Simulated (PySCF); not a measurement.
## Calibrating a computed gas-phase basicity (−ΔG)

Computed at ωB97X-D3(BJ)/def2-TZVP // PBE0-D3(BJ)/def2-SVP with PySCF (density fitting, grid level 2). Zero-point and thermal terms (298.15 K, 1 bar) come from unscaled PBE0-D3(BJ)/def2-SVP harmonic frequencies, with soft modes damped to free rotors in the entropy.

```
                                                           molecule  computed / kJ/mol  measured / kJ/mol
                                       hydrogen bromide, `Br` (HBr)                564                558
1,1,1,3,3,3-hexafluoro-2-propanol, `OC(C(F)(F)F)C(F)(F)F` (C3H2F6O)                643                  ?
                                           `Fc1cccc(F)c1F` (C6H3F3)                719                697
                 1,2,4-trifluorobenzene, `Fc1ccc(F)c(F)c1` (C6H3F3)                720                699
                            vinylidene fluoride, `C=C(F)F` (C2H2F2)                723                705
                                                   `OB(O)O` (BH3O3)                724                698
                                            arsine, `[AsH3]` (AsH3)                737                712
```

Q: Fit a straight line to the complete rows and predict the measured value of 1,1,1,3,3,3-hexafluoro-2-propanol, `OC(C(F)(F)F)C(F)(F)F` (C3H2F6O).

A: measured = 52.4 + 0.8968·computed (6 points, rms 2 kJ/mol, correlation 0.999). At 643 this gives 629 kJ/mol; the measured value is 656 kJ/mol, so the fit is off by 27. One far point carries much of this line. That is 11 times the rms, an unusual miss.

Measured values: NIST Chemistry WebBook, evaluated or the median of agreeing entries.

boric acid: the gap is larger than usual, and may come from another state, site, conformer or species, from the functional or basis, or from an outlying measurement.

(1,1,1,3,3,3-hexafluoro-2-propanol) Structures, frequencies and single points took 25 min of wall time on 1 thread of Arm Neoverse V2 (shared host), launched as `OMP_NUM_THREADS=1 python redox_run.py task.json out`.
